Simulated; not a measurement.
PBE against PBE0 for [SnI3]+, multiplicity 1. Each level is taken at its own relaxed geometries (where no basis is named, def2-TZVP with def2 ECPs; DFT functionals carry a dispersion term only where D3 is named).

The structure compared is the lowest at PBE0 among those that both levels reach and that pass the checks made (modes over 15 cm⁻¹, clear bonding, no singlet with degenerate open orbitals and, where defined, T1 under 0.022 for singlets or 0.03 for open shells and <S²> within 0.1 of the pure value). Its geometry at PBE0:

```xyz
4

Sn     0.0000     0.0000     0.0000
I      2.4385    -0.4706    -0.7402
I     -0.9557    -1.1480     2.1176
I     -1.4827     1.6186    -1.3775
```
Charge +1, spin multiplicity 1.

| quantity | PBE | PBE0 | PBE − PBE0 |
|---|---|---|---|
| mean I–Sn bond (Å) | 2.623 | 2.591 | +0.031 |
| highest mode (cm⁻¹) | 243 | 259 | -16 |
| harmonic zero-point energy (kcal/mol) | 1.14 | 1.22 | -0.08 |

The ab initio and DFT runs are restricted. Only some starts were tried; other isomers or loose complexes may lie lower. Modes are matched by rank, not by symmetry. 

PBE0 is itself an approximate functional, so these are differences between two approximations. Differences are taken before rounding.
Bonds are judged by distance (1.2 times the sum of covalent radii, 1.32 for bridging hydrogen, 1.5 where pieces are held stiffly; atoms across a flat four-ring of two O, N, S or halogen bridges, and doubly bridged s-block atoms, are not joined).
